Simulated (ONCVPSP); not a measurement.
# PBE ONCV dataset for V (Z = 23), fully relativistic all-electron reference.

ONCVPSP 4.0.1 was run on this input:

```
# ATOM AND REFERENCE CONFIGURATION
# atsym  z   nc   nv     iexc    psfile
  V 23.00    4    2        4      upf
#
#   n    l    f
    1    0    2.00
    2    0    2.00
    2    1    6.00
    3    0    2.00
    3    1    6.00
    3    2    3.00
#
# PSEUDOPOTENTIAL AND OPTIMIZATION
# lmax
    2
#
#   l,   rc,      ep,       ncon, nbas, qcut
    0    1.55    0.12    4    9    4.40
    1    0.95    0.00    3    7    9.00
    2    1.95    0.00    3    7    8.40
#
# LOCAL POTENTIAL
# lloc, lpopt,  rc(5),   dvloc0
    4    5    0.80    0.00
#
# VANDERBILT-KLEINMAN-BYLANDER PROJECTORs
# l, nproj, debl
    0    3    2.50
    1    2    2.00
    2    3    2.20
#
# MODEL CORE CHARGE
# icmod, fcfact, rcfact
    2    0.15    1.10
#
# LOG DERIVATIVE ANALYSIS
# epsh1, epsh2, depsh
   -4.00    5.00    0.02
#
# OUTPUT GRID
# rlmax, drl
    6.00    0.01
#
# TEST CONFIGURATIONS
# ncnf
    4
# nvcnf
#   n    l    f
    3
    3    1    6.00
    3    2    3.00
    4    0    2.00
#
    3
    3    1    6.00
    3    2    3.00
    4    0    1.00
#
    2
    3    1    6.00
    3    2    2.00
#
    3
    3    1    6.00
    3    2    3.00
    4    1    2.00
#
```

Command:

```bash
oncvpspr.x < V.dat > V.out
```

The program printed (shortened: citation, most of the input echo, consistency checks and plot data are left out):

```
ONCVPSP  (Optimized Norm-Conservinng Vanderbilt PSeudopotential)
relativistic version 4.0.1

#   n    l    f        energy (Ha)
    1    0    2.00    -1.9773156D+02
    2    0    2.00    -2.2745381D+01
    2    1    6.00    -1.9004200D+01    -1.9265195D+01
    3    0    2.00    -3.1885036D+00
    3    1    6.00    -2.2159484D+00    -2.2464793D+00
    3    2    3.00    -7.8233875D-01    -7.8494671D-01

Reference configufation results
  iterations    23
  all-electron total energy (Ha)   -9.48207109D+02

Begin loop to  construct optimized pseudo wave functions
and semi-local pseudopoentials for all angular momenta

   Wellstate for l =  0  n =  5 kap= -1
     eigenvalue =   0.1200
     asymptotic potential =   0.6200
     half-point radius =  4.2366

   Wellstate for l =  0  n =  6 kap= -1
     eigenvalue =   2.6200
     asymptotic potential =   3.1200
     half-point radius =  3.1218

   Wellstate for l =  0  n =  7 kap= -1
     eigenvalue =   5.1200
     asymptotic potential =   5.6200
     half-point radius =  3.1378

Calculating optimized projector #   1

 for l=   0

    Fraction of norm inside rc  0.050508
    Optimizing pswf for qcut=   4.41 a_B^-1,  ecut=   9.71 Ha

optimize: ERROR ps0norm > uunorm, code will stop
```

The run stopped because the continuity conditions at rc already need more norm inside rc than the all-electron wave has, so norm conservation cannot be met.

The run took about 0.38 s on one core of a shared server CPU.
